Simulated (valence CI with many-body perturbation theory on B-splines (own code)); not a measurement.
**Hyperfine factors and g values of Ac18+**

Calculated by valence CI with perturbative core correlation (CI+MBPT): three valence electrons over a frozen Dirac-Fock core [Xe] 4f14, a basis of 7 s, 7 p, 8 d, 6 f, 4 g, 1 h functions for each j, with the one-electron correlation potential Σ1 (screened to all orders), the two-electron term Σ2, the three-electron term Σ3, Breit, model QED; selected single and double excitations, second order for the rest, scaled by the run's own slope (own B-spline code, finite nucleus).

No measured levels were compared; by estimate terms of the open shell hold to 2 to 4 % of their energy, and close levels can change places. Excitations out of the core, of the other parity, are not computed and may begin above about 69.7 eV (a cautious bound); beyond it only levels of the ground parity were kept, without lifetimes.

A/g_I is the dipole constant over the nuclear g factor μ/I (μ in nuclear magnetons, uniformly magnetised nucleus), B/Q the quadrupole constant per barn. Both hold the static response of the core; the bare values leave it out. Large factors of s and p1/2 electrons are usually good to 5 to 10 %; those of open d and f shells near neutrality can be off by tens of per cent, and small factors of p3/2, d and f electrons come from cancelling terms and can be off by a factor of two or in sign, in half-filled shells by more. B is blank for J = 1/2, where it vanishes, and for nearly pure S terms. Energies count from the lowest level.

Levels are named by their leading jj configuration (3d3/2^4 stands for four electrons in 3d with j = 3/2), which in mixed levels can hold well under half, so a name can repeat and another be missing. Letters in brackets count levels of one name in rising energy.

| Level | E (eV) | g | A/g_I (MHz) | A/g_I bare | B/Q (MHz/b) | B/Q bare |
| --- | --- | --- | --- | --- | --- | --- |
| (5d3/2^3) J=3/2 | 0.00 | 0.668 | 10800 | 9590 | -6460 | -5870 |
| (5d3/2^2 5d5/2) J=5/2 [a] | 6.32 | 1.052 | 5080 | 5370 | -3600 | -3320 |
| (5d3/2^2 5d5/2) J=3/2 | 7.60 | 1.226 | 3150 | 4250 | -1720 | -1550 |
| (5d3/2^2 5d5/2) J=7/2 | 8.25 | 1.070 | 5280 | 5720 | 1730 | 1440 |
| (5d3/2^2 5d5/2) J=9/2 | 8.52 | 1.061 | 5580 | 6020 | 6870 | 5990 |
| (5d3/2^2 5d5/2) J=1/2 | 8.58 | 1.889 | -7980 | -4600 |  |  |
| (5d3/2^2 5d5/2) J=5/2 [b] | 12.49 | 1.343 | 1490 | 3030 | 9800 | 8690 |
| (5d3/2 5d5/2^2) J=7/2 [a] | 14.60 | 1.092 | 4120 | 4500 | -154 | -148 |
| (5d3/2 5d5/2^2) J=9/2 | 15.40 | 1.141 | 3890 | 4550 | 2080 | 1740 |
| (5d3/2 5d5/2^2) J=3/2 [a] | 16.30 | 1.141 | 4320 | 5060 | -6770 | -6060 |
| (5d3/2 5d5/2^2) J=1/2 | 16.82 | 1.445 | -3250 | -1870 |  |  |
| (5d3/2 5d5/2^2) J=11/2 | 17.36 | 1.090 | 4700 | 5170 | 14400 | 13000 |
| (5d3/2 5d5/2^2) J=5/2 [a] | 17.42 | 1.215 | 1230 | 1910 | 9630 | 8650 |
| (5d3/2 5d5/2^2) J=5/2 [b] | 18.65 | 1.108 | 4860 | 5460 | -3280 | -2960 |
| (5d3/2 5d5/2^2) J=7/2 [b] | 19.05 | 1.104 | 4730 | 5290 | 3160 | 2900 |
| (5d3/2 5d5/2^2) J=3/2 [b] | 22.32 | 0.988 | 7430 | 7720 | 7420 | 6680 |
| (5d5/2^3) J=9/2 | 23.54 | 1.147 | 3170 | 3740 | 1650 | 1510 |
| (5d5/2^3) J=3/2 | 26.38 | 1.036 | 4680 | 4800 | 2380 | 2160 |
| (5d5/2^3) J=5/2 | 28.34 | 1.162 | 3090 | 3750 | 1610 | 1480 |
| (5d3/2^2 6s) J=3/2 | 97.02 | 0.491 | -50200 | -46900 | 685 | 630 |
| (5d3/2^2 6s) J=5/2 | 97.71 | 1.025 | 68600 | 64300 | 489 | 455 |
| (5d3/2^2 6s) J=1/2 | 101.48 | 2.186 | 304000 | 285000 |  |  |
| (5d3/2 5d5/2 6s) J=7/2 [a] | 104.72 | 1.222 | 46500 | 44100 | 2740 | 2350 |
| (5d3/2 5d5/2 6s) J=5/2 [a] | 105.23 | 0.993 | -29800 | -27100 | 2410 | 2070 |
| (5d3/2 5d5/2 6s) J=3/2 [a] | 106.81 | 1.487 | 28700 | 27900 | 5030 | 4440 |
| (5d3/2 5d5/2 6s) J=5/2 [b] | 106.84 | 1.305 | 57800 | 54700 | -3500 | -3250 |
| (5d3/2 5d5/2 6s) J=9/2 | 107.25 | 1.209 | 39200 | 37400 | 13200 | 11800 |
| (5d3/2 5d5/2 6s) J=3/2 [b] | 107.77 | 1.185 | 15600 | 15400 | -4160 | -3780 |
| (5d3/2 5d5/2 6s) J=7/2 [b] | 107.96 | 0.976 | -26600 | -24100 | 13600 | 12200 |
| (5d3/2 5d5/2 6s) J=1/2 | 108.34 | 1.182 | -98700 | -91100 |  |  |
| (5d5/2^2 6s) J=9/2 | 113.83 | 1.234 | 37900 | 36000 | 10300 | 9240 |
| (5d5/2^2 6s) J=7/2 | 114.82 | 1.068 | -30400 | -27600 | 8160 | 7280 |
| (5d5/2^2 6s) J=5/2 | 115.26 | 1.358 | 64800 | 61300 | -4950 | -4380 |
| (5d5/2^2 6s) J=3/2 | 116.06 | 1.099 | -58200 | -53200 | -4030 | -3610 |
| (5d5/2^2 6s) J=1/2 | 120.44 | 1.967 | 311000 | 291000 |  |  |

Q: Take the isotope of mass number 227, with I = 3/2, μ = 1.1 μN and Q = 1.74 b. What is the hyperfine structure of (5d3/2^2 5d5/2) J=7/2?

A: From the table A = 3870 MHz, B = 3010 MHz. Shifts from the centre of gravity in MHz: F = 2: -24500, F = 3: -15000, F = 4: -430, F = 5: 21100.

Timing: the calculation behind this needed 69 s (wall time) on one thread of Intel Xeon at 2.3 GHz. The host was shared, so the time is rough.
